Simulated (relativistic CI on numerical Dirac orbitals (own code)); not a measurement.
## Level scheme of No⁶⁶⁺

These numbers are calculated, not measured: Dirac-Coulomb-Breit CI, KLI orbitals optimised for each configuration, a model potential for QED, unscaled Slater integrals (own radial code, finite nucleus).

CI space (outside the closed core [Ar] 3d10): 4s²4p⁶, 4s²4p⁵4d, 4s²4p⁵4f, 4s4p⁶4d, 4s4p⁶4f, 4s²4p⁵5s, 4p⁶4d4f, 4s²4p⁵5p, 4s²4p⁵5d, 4s4p⁶5s, 4s²4p⁵5f, 4s²4p⁵5g, 4s4p⁶5p, 4p⁶4f5s, 4s4p⁶5d, 4s²4p⁵6s, 4s4p⁶5f, 4s²4p⁵6p, 4s4p⁶5g, 4s²4p⁵6d, 4s²4p⁵6f, 4p⁶4d², 4p⁵4d³, 4p⁵4d²4f, 4p⁵4d²5s, 4p⁵4d²5p, 4p⁶4f², 4p⁵4d4f², 4p⁵4f³, 4p⁵4f²5s, 4p⁵4f²5p, 4p⁶4d5s, 4p⁵4d4f5s, 4p⁵4d5s², 4p⁵4d5s5p. Double excitations out of closed p, d and f shells are left out; levels of such configurations are missing from the list, as are those of other unlisted configurations, and high levels can miss mixing partners. These lack a partner that the ground configuration has and come out too high: 4s²4p⁵5d, 4s²4p⁵5f, 4s²4p⁵5g, 4s²4p⁵6s, 4s²4p⁵6p.

| No. | Configuration | Term | J | E (Ry) | % | Next component (%) | Lifetime (s) |
| --- | --- | --- | --- | --- | --- | --- | --- |
| 1 | 4s²4p⁶ | ¹S | 0 | 0.000 | 100 |  |  |
| 2 | 4s²4p⁵4d | ³P° | 0 | 18.533 | 100 |  |  |
| 3 | 4s²4p⁵4d | ³P° | 1 | 19.242 | 63 | 34 ³D° | 2.51e-11 |
| 4 | 4s²4p⁵4d | ³F° | 3 | 19.407 | 55 | 38 ¹F° | 1.70e-02 |
| 5 | 4s²4p⁵4d | ³D° | 2 | 19.590 | 53 | 19 ³F° | 1.66e-03 |
| 6 | 4s²4p⁵4d | ³F° | 4 | 26.592 | 100 |  | 1.87e-07 |
| 7 | 4s²4p⁵4d | ¹D° | 2 | 26.897 | 47 | 43 ³P° | 1.53e-07 |
| 8 | 4s²4p⁵4d | ³D° | 3 | 27.511 | 70 | 28 ¹F° | 1.42e-07 |
| 9 | 4s²4p⁵4d | ¹P° | 1 | 29.577 | 57 | 23 ³P° | 2.71e-13 |
| 10 | 4s²4p⁵4f | ³D | 1 | 49.043 | 100 |  | 7.92e-13 |
| 11 | 4s²4p⁵4f | ³G | 4 | 49.695 | 55 | 42 ¹G | 6.86e-13 |
| 12 | 4s²4p⁵4f | ³D | 2 | 49.740 | 57 | 41 ³F | 7.28e-13 |
| 13 | 4s²4p⁵4f | ³F | 3 | 50.099 | 51 | 23 ³G | 6.55e-13 |
| 14 | 4s²4p⁵4f | ³G | 5 | 51.792 | 100 |  | 1.14e-12 |
| 15 | 4s²4p⁵4f | ¹F | 3 | 52.170 | 45 | 41 ³D | 1.16e-12 |
| 16 | 4s²4p⁵4f | ³F | 4 | 52.597 | 71 | 25 ¹G | 1.10e-12 |
| 17 | 4s²4p⁵4f | ¹D | 2 | 52.657 | 63 | 22 ³D | 1.35e-12 |
| 18 | 4s²4p⁵4d | ³F° | 2 | 58.623 | 74 | 21 ¹D° | 5.29e-10 |
| 19 | 4s²4p⁵4d | ³D° | 1 | 60.849 | 46 | 40 ¹P° | 5.00e-14 |
| 20 | 4s²4p⁵4d | ³P° | 2 | 66.339 | 46 | 37 ³D° | 5.38e-10 |
| 21 | 4s²4p⁵4d | ³F° | 3 | 66.634 | 43 | 34 ¹F° | 4.39e-10 |
| 22 | 4s4p⁶4d | ³D | 1 | 73.976 | 100 |  | 4.97e-14 |
| 23 | 4s4p⁶4d | ³D | 2 | 74.373 | 67 | 32 ¹D | 5.19e-14 |
| 24 | 4s4p⁶4d | ³D | 3 | 81.396 | 98 | 1 4s²4p⁵4f ³F | 5.38e-14 |
| 25 | 4s4p⁶4d | ¹D | 2 | 82.377 | 68 | 32 ³D | 5.30e-14 |
| 26 | 4s²4p⁵4f | ³G | 3 | 89.077 | 73 | 19 ¹F | 6.80e-13 |
| 27 | 4s²4p⁵4f | ³F | 2 | 89.891 | 44 | 34 ¹D | 5.98e-13 |
| 28 | 4s²4p⁵4f | ³D | 3 | 91.624 | 53 | 30 ³F | 6.82e-13 |
| 29 | 4s²4p⁵4f | ³G | 4 | 91.667 | 41 | 34 ¹G | 1.16e-12 |
| 30 | 4s4p⁶4f | ³F° | 2 | 104.311 | 100 |  | 5.24e-14 |

Energies count from the lowest computed level; ° marks odd parity; lifetimes are radiative, by E1, M1, E2, M2, E3 decay to levels of this space only; some are left blank where a channel outside the calculation adds to the decay or the decay crosses a small, uncertain gap.

The mean weight of the leading LS term, summed over parents, in these 30 levels is 68 %, and that of the leading jj configuration (from the same eigenvectors) 99 %, so jj coupling describes them better and the LS labels are nominal.

At this charge energies of transitions that change n are usually good to better than 1 %, and those within a shell (Δn = 0) to a few per cent.

LS names give the leading component of a level, which can be under half, so a name can repeat, a term be missing and a line seem to break the LS rules.

The run behind this took 4.1 s of wall time on one thread of Arm Neoverse V2. The host was shared, so the time is rough.
